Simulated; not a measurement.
All-electron atom: the ytterbium ion Yb30+ in [Ar] 3d10 4s1.75 4p6 4d4.25 (fractional occupations, a model configuration).

Method: non-relativistic Kohn-Sham, SCAN, spin-polarised, spherical densities, point nucleus; open shells are filled with parallel spins first (spin-orbit coupling, left out, can overturn this in heavy ions); meta-GGA in the generalised Kohn-Sham scheme; relativity is left out, which matters for an element this heavy; computed with a radial shooting solver on a logarithmic mesh with Libxc functionals.

Energy parts (eV):
part                      energy
total                 -351909.29
kinetic                351849.91
electron-nucleus      -789689.11
Hartree                 92374.15
exchange-correlation    -6444.24

Orbitals (lengths in bohr, moments of r in powers of bohr; r(max) is where P^2 peaks):
orbital,occ.,eigenvalue (eV),<r^2>,r(max)
1s up,1,-57950.97,0.0006268,0.01436
1s down,1,-57950.37,0.0006267,0.01436
2s up,1,-10363.94,0.009852,0.07831
2s down,1,-10360.82,0.009853,0.07831
2p up,3,-9951.649,0.007308,0.06096
2p down,3,-9948.434,0.007308,0.06095
3s up,1,-3175.857,0.06128,0.2151
3s down,1,-3173.196,0.06112,0.2153
3p up,3,-2988.923,0.05689,0.2032
3p down,3,-2986.013,0.05675,0.2033
3d up,5,-2645.025,0.04455,0.1613
3d down,5,-2641.144,0.04448,0.1614
4s up,1,-1376.438,0.2534,0.4636
4s down,0.75,-1361.426,0.2549,0.4638
4p up,3,-1295.671,0.2548,0.4617
4p down,3,-1280.723,0.2563,0.4618
4d up,4.25,-1152.525,0.2512,0.4490

The highest occupied level is 4d up at -1152.5 eV. The electron density at the nucleus is 2.451e+05 e/bohr^3. The density falls to 0.001 e/bohr^3 at r = 1.23 bohr. The spin density at the nucleus is 196.3 e/bohr^3 (1s -0.7, 2s -0.2, 3s -3.1, 4s 200.3). Virial ratio -V/T = 2.00017.

Run on one thread of a shared host, so times are rough (Intel(R) Xeon(R) Platinum 8259CL CPU @ 2.50GHz): 0.43 s of CPU time, 0.43 s wall, 13 iterations on 2476 mesh points.

Empty levels of this run are not shown, since the potential may be unsettled where no density lies.
